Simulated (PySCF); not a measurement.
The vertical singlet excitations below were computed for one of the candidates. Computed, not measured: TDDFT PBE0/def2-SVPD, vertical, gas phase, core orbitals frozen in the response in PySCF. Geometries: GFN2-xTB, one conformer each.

```csv
state,λ (nm),f
S1,288.3,0.0080
S2,197.7,0.076
S3,192.3,0.055
S4,184.7,0.0024
S5,168.6,0.0025
S6,167.2,0.011
```

Triplets computed (Tamm–Dancoff): 3.68, 4.41 eV.

Question: Which candidate is it? All have the formula C6H10O.
A. `O[C@H]1CC=CCC1`
B. `C=C[C@]1(C)CCO1`
C. `COC1C(C)=C1C`
D. `C=C[C@@H](C)C(C)=O`
E. `CCC1=CCCO1`

Answer: D. Its S1, at 4.30 eV, is the lowest among the candidates; the nearest of the others has S1 at 5.52 eV. S1 is HOMO→LUMO (85%). Löwdin shares by element: HOMO oxygen 45%, carbon 32% or more (atoms not listed hold the other 24%); LUMO carbon 51% or more, oxygen 23% (atoms not listed hold the other 26%). At the same level the other candidates give, for their lowest levels:
- `C=C[C@]1(C)CCO1`: 195 nm (f 0.004); 179 nm (f 0.001); 174 nm (f 0.058); 169 nm (f 0.265); 168 nm (f 0.048); T1 4.49 eV; HOMO -7.30, LUMO 0.33 eV
- `O[C@H]1CC=CCC1`: 188 nm (f 0.042); 184 nm (f 0.004); 177 nm (f 0.066); 173 nm (f 0.018); 169 nm (f 0.089); T1 4.39 eV; HOMO -7.14, LUMO 0.35 eV
- `COC1C(C)=C1C`: 204 nm (f 0.002); 191 nm (f 0.005); 187 nm (f 0.005); 181 nm (f 0.074); 175 nm (f 0.057); T1 4.64 eV; HOMO -6.90, LUMO 0.64 eV
- `CCC1=CCCO1`: 224 nm (f 0.014); 206 nm (f 0.097); 196 nm (f 0.079); 190 nm (f 0.010); 186 nm (f 0.008); T1 4.07 eV; HOMO -5.93, LUMO 0.70 eV

Conformer computed: `[CH2:1]=[CH:2][C@@H:3]([CH3:4])[C:5]([CH3:6])=[O:7]`: C1–C2–C3–C4 130°, C2–C3–C5–C6 85°.

Timing: 5 timed runs behind this (TDDFT PBE0/def2-SVPD; inputs of 17 atoms) took 29 to 44 s of wall time each (median 38 s), on one thread of various Arm Neoverse and Intel Xeon processors (where recorded). Some hosts were shared with other jobs.
